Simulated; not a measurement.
Consider the substitution at a C–O bond: `C=COCCO` + `N[SiH2]S` → `C=CS[SiH2]N` + `OCCO`.

Gas-phase electronic energies from the program, PBE0-D4/def2-TZVP geometries. CBS: MP2 limit from def2 TZ/QZ plus the TZ coupled-cluster correction, frozen cores. This one scheme is used for every species. Functionals use def2-TZVPP. B3LYP here is the variant with VWN-RPA as its local correlation; programs differ in this. Each species was taken in one conformer, which may not be the lowest.

CCSD(T)/CBS gives -0.07 eV.

Problem. Another level gave -0.07 eV. Which?
A. PBE-D4/def2-TZVPP
B. HF/def2-TZVPP
C. B3LYP-D4/def2-TZVPP
D. ωB97X-V/def2-TZVPP

Solution. A. PBE-D4 -0.07, ωB97X-V 0.02, HF/def2-TZVPP 0.09, B3LYP-D4 -0.03 eV.

Largest T1 diagnostic among the species: 0.012.

In def2-TZVPP, CCSD(T) changes the Hartree–Fock value by −0.13 eV (the triples alone add −0.02 eV) and MP2 changes it by −0.18 eV.

CCSD(T)/CBS has its own doubt, a few kJ/mol and more with outer-core shells, so smaller differences from it don't rank the levels.

Wall time of a run on species here: PBE0-D4/def2-TZVP vibrational analysis, 75 s. It ran on 2 threads of Arm Neoverse V1. Shared host; development build.
